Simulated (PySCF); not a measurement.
Molecule: `InChI=1S/C6H11Br/c7-6-4-2-1-3-5-6/h6H,1-5H2`.

Cartesian coordinates in Å; atom numbers follow the order of the lines, from 1:
```xyz
18

Br    1.6554    1.2246    1.4413
C     1.2393    0.6099   -0.3913
C    -0.0009    1.3209   -0.9099
C    -1.2793    0.8496   -0.2265
C    -1.4230   -0.6676   -0.2990
C    -0.1963   -1.3704    0.2748
C     1.0834   -0.9026   -0.4087
H     2.1286    0.9161   -0.9572
H     0.1219    2.4107   -0.8201
H    -0.0596    1.0975   -1.9918
H    -1.2573    1.1676    0.8297
H    -2.1499    1.3445   -0.6851
H    -2.3324   -0.9913    0.2320
H    -1.5562   -0.9707   -1.3539
H    -0.1217   -1.1585    1.3549
H    -0.2926   -2.4631    0.1754
H     1.9704   -1.3798    0.0342
H     1.0612   -1.2023   -1.4734
```

Geometry PBE0-D3(BJ)/def2-SVP throughout; GIAO in PySCF 2.14.0 with density-fitted response routines, gas phase, one conformer, non-relativistic; equivalent atoms averaged; basis pcSseg-1.

For orientation, mPW1PW91 gives these shifts δ (against TMS at the same level): C3/C7 37.3, C4/C6 22.3, H8 4.36, H9/H17 1.88, H11/H15 2.00, H13 1.61, H10/H18 1.57, H12/H16 1.30, H14 1.08 ppm.

A run gave: C3/C7 40.5, C4/C6 23.1, H8 4.72, H9/H17 2.01, H11/H15 2.20, H13 1.75, H10/H18 1.73, H12/H16 1.39, H14 1.17 ppm (shifts δ (against TMS at the same level)).

Which functional was used in that run?
A. HF
B. B97-2
C. wB97X-D
D. LC-wPBE
E. LDA

## Answers

E. H8 tells them apart best: LDA gives 4.72, wB97X-D gives 4.20, B97-2 gives 4.37, HF gives 4.00, LC-wPBE gives 4.01 ppm.

Wall time of the runs with 18 atoms in the input: HF/pcSseg-1 NMR shielding, 24 s; wB97X-D/pcSseg-1 NMR shielding, 34 s; B97-2/pcSseg-1 NMR shielding, 36 s; LDA/pcSseg-1 NMR shielding, 38 s; mPW1PW91/pcSseg-1 NMR shielding, 57 s; LC-wPBE/pcSseg-1 NMR shielding, 69 s. They ran on one thread (processor not recorded). Each time covers all that its run computed.
